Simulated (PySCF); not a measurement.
Cartesian coordinates in Å; atom numbers follow the order of the lines, from 1:
```xyz
31

C     2.1088    1.9192   -0.7802
C     2.3643    0.5827   -0.1040
C     2.0654   -0.6002   -1.0108
C     2.1875   -1.9661   -0.3624
Se    0.9888   -2.3118    1.1721
Si   -0.9939   -1.9235    0.1369
C    -2.3268   -2.7274    1.1638
Cl   -0.9751   -2.8052   -1.7588
C    -1.3214   -0.0941   -0.1211
C    -1.0953    0.7923    0.9435
C    -1.3636    2.1527    0.8105
C    -1.8576    2.6496   -0.3956
C    -2.0837    1.7828   -1.4639
C    -1.8191    0.4208   -1.3262
H     2.3363    2.7617   -0.1098
H     2.7244    2.0390   -1.6867
H     1.0522    2.0096   -1.0791
H     3.4117    0.5209    0.2419
H     1.7411    0.5016    0.8020
H     2.7548   -0.5853   -1.8754
H     1.0568   -0.4879   -1.4432
H     1.9910   -2.7685   -1.0863
H     3.1916   -2.1250    0.0604
H    -3.3109   -2.5428    0.7068
H    -2.3321   -2.2983    2.1780
H    -2.1624   -3.8120    1.2389
H    -0.6848    0.4155    1.8856
H    -1.1769    2.8298    1.6476
H    -2.0613    3.7177   -0.5046
H    -2.4662    2.1695   -2.4117
H    -1.9899   -0.2524   -2.1705
```

Geometry: PBE0-D3(BJ)/def2-SVP; GIAO shifts from PySCF, gas phase, non-relativistic, averaged over equivalent atoms.

At PBE0/pcSseg-1 (361 basis functions):
```
      atoms  δ (ppm)
         C9    143.8
    C10/C14    140.3
        C12    136.5
    C11/C13    134.0
         C4     33.6
         C3     33.5
         C2     22.8
         C1     14.8
         C7      7.1
        Se5   -130.2
        Si6     45.5
        Cl8     10.9
    H27/H31     8.00
    H28/H30     7.55
        H29     7.53
        H22     3.26
        H23     2.11
        H19     1.39
        H20     1.12
        H21     0.82
H24/H25/H26     0.72
        H18     0.57
H15/H16/H17    -0.25
```

δ = σ(ref) − σ, references computed at the same level: TMS for $^{13}$C (184.41 ppm), $^{29}$Si (351.99 ppm), $^{1}$H (31.27 ppm); Me2Se for $^{77}$Se (1769.71 ppm); HCl for $^{35}$Cl (943.27 ppm).

What do these become at KT3/pcSseg-1?

Results:


```csv
atoms,δ at KT3/pcSseg-1,change
C9,131.3,-12.5
C10/C14,127.7,-12.6
C12,123.9,-12.6
C11/C13,122.1,-11.9
C4,35.3,+1.7
C3,35.0,+1.5
C2,24.8,+2.0
C1,15.6,+0.8
C7,7.1,+0.0
Se5,-160.7,-30.5
Si6,40.6,-4.9
Cl8,10.0,-0.9
H27/H31,7.69,-0.31
H28/H30,7.22,-0.33
H29,7.18,-0.35
H22,3.40,+0.14
H23,2.17,+0.06
H19,1.56,+0.17
H20,1.21,+0.09
H21,0.99,+0.17
H24/H25/H26,0.71,-0.01
H18,0.66,+0.09
H15/H16/H17,-0.15,+0.10
```

Scale: TMS for $^{13}$C (σ = 182.31 ppm), $^{29}$Si (σ = 365.51 ppm), $^{1}$H (σ = 31.32 ppm); $^{77}$Se (σ = 1679.24 ppm) vs Me2Se; $^{35}$Cl (σ = 934.56 ppm) against HCl (reference shieldings calculated alike).

The largest change is at Se5 (selenium bonded to C, Si). Cost: 361 basis functions. The order of the carbon signals is the same at both levels.

Relativistic effects, spin–orbit coupling among them, are left out; they matter for Se and for the light atoms bonded to it.

Wall-clock times with 31 atoms in the input: PBE0/pcSseg-1 NMR shielding, 2.3 min; KT3/pcSseg-1 NMR shielding, 2.8 min. They ran on 2 threads of Intel Xeon Platinum 8259CL. Each time covers all that its run computed. The hosts were shared with other jobs, which can slow a run.
